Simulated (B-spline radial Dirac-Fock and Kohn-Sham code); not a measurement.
In the model described below, a K (1s) vacancy in radon as Rn⁺, configuration 1s2 2s2 2p6 3s2 3p6 3d10 4s2 4p6 4d10 4f14 5s2 5p6 5d10 6s1 6p6 (not the ground configuration), lives for 0.0093 fs, which corresponds to a natural width of 71.0 eV. Out of 1000 such holes, about 974 decay by emitting a photon and the rest by ordinary Auger emission. The strongest X-ray line is Kα1 (K-L3) at 83780.4 eV, with 49 % of the radiative rate. The strongest electron group is K-L2L3 near 66130 eV, with 21 % of the non-radiative rate.

Calculated with a radial atomic solver, using independent-particle rates on relativistic LDA orbitals of the hole state (multipoles up to L = 3, Coulomb Auger matrix elements, transition energies from Dirac-Fock).
